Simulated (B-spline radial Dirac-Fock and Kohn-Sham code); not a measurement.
Am: non-radiative channels of the M3 vacancy

System: the Am atom in the configuration [Rn] 5f7 7s2.

The computed values come from a radial finite-basis atomic code: one-electron (LDA, Dirac) transition rates at Dirac-Fock energies. Kinetic energies are configuration averages from the vacuum level; the two-hole energies are estimated from single-hole states.

| transition | kinetic energy (eV) | width (meV) | share (%) |
| --- | --- | --- | --- |
| M3-M4N6 | 102.1 | 155 | 1.4 |
| M3-M4N7 | 113.7 | 229 | 2.1 |
| M3-M5N6 | 304.4 | 2780 | 25.0 |
| M3-M5N7 | 320.0 | 3390 | 30.4 |
| M3-M4O3 | 353.8 | 140 | 1.3 |
| M3-M5O1 | 415.6 | 316 | 2.8 |
| M3-M5O2 | 489.0 | 339 | 3.0 |
| M3-M5O3 | 558.6 | 337 | 3.0 |
| M3-M5O4 | 669.2 | 113 | 1.0 |
| M3-M5O5 | 680.1 | 168 | 1.5 |
| M3-N3N3 | 2329.6 | 136 | 1.2 |
| M3-N3N4 | 2612.9 | 206 | 1.8 |
| M3-N3N5 | 2666.8 | 265 | 2.4 |
| M3-N3N6 | 3037.1 | 204 | 1.8 |
| M3-N3N7 | 3051.3 | 233 | 2.1 |
| M3-N6N7 | 3757.4 | 245 | 2.2 |

Coster-Kronig rates are the weakest part of this model and often come out 1.5 to 2.5 times too large. The listed channels hold 83 % of the non-radiative rate. Summed by principal shells, of 11.2 eV in all: MMN 58.8 %, MNN 18.1 %, MMO 15.9 %, MNO 4.5 %, MMP 1.8 %, MNP 0.4 %.
